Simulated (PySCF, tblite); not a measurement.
Isomers of C7H4FOP, one GFN2-xTB conformer each. Single-point energies are computed at PBE0/pcSseg-1 (PySCF, gas phase, no added dispersion term), electronic only.

```
          SMILES  GFN2-xTB relative energy (kcal/mol)
O=C=Pc1cccc(F)c1                                 29.0
  Fc1oc2ccccc2p1                                  0.0
```

Conformers: `[O:1]=[C:2]=[P:3][c:4]1[cH:5][cH:6][cH:7][c:8]([F:9])[cH:10]1` with C2–P3–C4–C5 0°.

Problem. What does PBE0/pcSseg-1 give for the same structures?

Solution. 
| SMILES | PBE0/pcSseg-1 E (Eh) | PBE0/pcSseg-1 (kcal/mol) | GFN2-xTB (kcal/mol) | point group |
| --- | --- | --- | --- | --- |
| Fc1oc2ccccc2p1 | -784.87344 | 0.0 | 0.0 | Cs |
| O=C=Pc1cccc(F)c1 | -784.85673 | 10.5 | 29.0 | Cs |

Both levels put the same isomer lowest. As drawn, the higher has a C=O bond and cumulated double bonds, which the lower lacks.

Problem. Which frontier levels, dipoles and rotational constants go with these structures?

Solution. 
| SMILES | HOMO (eV, PBE0/pcSseg-1) | LUMO (eV) | dipole (D) | A, B, C (MHz) |
| --- | --- | --- | --- | --- |
| Fc1oc2ccccc2p1 | -6.70 | -1.29 | 2.20 | 2815, 913.2, 689.5 |
| O=C=Pc1cccc(F)c1 | -6.58 | -2.34 | 1.21 | 2913, 644.2, 527.5 |

Problem. What happens when harmonic zero-point energies from GFN2-xTB frequencies are added?

Solution. 
```
          SMILES  ZPE (kcal/mol)  electronic (kcal/mol)  with ZPE (kcal/mol)
  Fc1oc2ccccc2p1            57.0                    0.0                  0.0
O=C=Pc1cccc(F)c1            55.4                   10.5                  8.9
```

The zero-point energies span 1.6 kcal/mol. The order is unchanged.

Wall times with 14 atoms in the input, where recorded: PBE0/pcSseg-1 NMR shielding in PySCF (2 runs), 25 to 62 s each. They ran on one thread of Arm Neoverse N1 (where recorded). Some hosts were shared, so the times are rough.
